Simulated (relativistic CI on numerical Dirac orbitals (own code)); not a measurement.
Method of calculation: Dirac-Coulomb-Breit CI, separate exchange-only KLI orbitals for each configuration, model QED, unscaled Slater integrals (own radial code, finite nucleus).

Configurations in the expansion (outside the closed core [Kr] 4d10): 4f¹⁴5s²5p³, 4f¹⁴5s²5p²5d, 4f¹⁴5s5p⁴, 4f¹⁴5s²5p5d², 4f¹⁴5p⁵, 4f¹⁴5s²5p²5f, 4f¹⁴5s5p³5d, 4f¹⁴5s²5p²5g, 4f¹⁴5s²5p5f², 4f¹⁴5s5p³5f, 4f¹⁴5p³5d², 4f¹²5s²5p⁵, 4f¹⁴5s²5p5d5f, 4f¹⁴5s5p³5g, 4f¹⁴5s²5p²6s, 4f¹⁴5s²5p5g², 4f¹³5s²5p⁴, 4f¹⁴5s5p²5d², 4f¹⁴5s²5p5d6s, 4f¹⁴5p⁴5d, 4f¹³5s5p⁵, 4f¹⁴5p³5f², 4f¹⁴5s²5p5d5g, 4f¹⁴5s²5p²6p, 4f¹⁴5s5p²5d5f, 4f¹⁴5s²5p5f6s, 4f¹⁴5p⁴5f, 4f¹⁴5s²5p5f5g, 4f¹⁴5p³5g², 4f¹⁴5s5p²5d6s, 4f¹³5s²5p²5d², 4f¹⁴5s²5p²6d, 4f¹⁴5s²5p6s², 4f¹⁴5s5p³6s, 4f¹⁴5p⁴6s, 4f¹³5s²5p³5d. Levels of other configurations are missing.

At this charge energies of transitions that change n are usually good to better than 1 %, and those within a shell (Δn = 0) to a few per cent.

Outline of the computed level scheme of Og LIV. Lowest level of each configuration: 4f¹⁴5s²5p³ ²P°3/2 at 0.000 eV; 4f¹⁴5s²5p²5d ²D3/2 at 190.555 eV; 4f¹⁴5s²5p²5f ²F°5/2 at 490.016 eV; 4f¹⁴5s5p⁴ ⁴P5/2 at 508.579 eV; 4f¹⁴5s²5p²6s ⁴P1/2 at 633.814 eV; 4f¹⁴5s5p³5d ⁴D°5/2 at 696.951 eV; 4f¹⁴5s²5p²6p ²P°1/2 at 698.328 eV; 4f¹⁴5s²5p²5g ²G7/2 at 737.571 eV; 4f¹⁴5s²5p5d² ⁴G°5/2 at 764.615 eV.

Some strong electric-dipole decays among the lowest 45 levels: 4f¹⁴5s²5p²5d ²D3/2 → 4f¹⁴5s²5p³ ²P°3/2 (2.0e+13 s⁻¹); 4f¹⁴5s²5p²5d ²D5/2 → 4f¹⁴5s²5p³ ²P°3/2 (1.6e+13 s⁻¹); 4f¹⁴5s²5p²6s ⁴P1/2 → 4f¹⁴5s²5p³ ²P°3/2 (1.5e+13 s⁻¹); 4f¹⁴5s²5p²5d ²P1/2 → 4f¹⁴5s²5p³ ²P°3/2 (1.5e+13 s⁻¹); 4f¹⁴5s²5p5d² ²P°1/2 → 4f¹⁴5s²5p²5d ²D3/2 (1.3e+13 s⁻¹); 4f¹⁴5s5p⁴ ²P3/2 → 4f¹⁴5s²5p³ ²P°3/2 (9.2e+12 s⁻¹); 4f¹⁴5s5p³5d ²F°5/2 → 4f¹⁴5s²5p²5d ²D3/2 (9.0e+12 s⁻¹); 4f¹⁴5s5p³5d ⁴D°1/2 → 4f¹⁴5s²5p²5d ²D3/2 (8.7e+12 s⁻¹).

LS names give the leading component of a level, which can be under half, so a name can repeat, a term be missing and a line seem to break the LS rules.

The run behind this took 5.2 s (wall time) on one thread (processor not recorded).
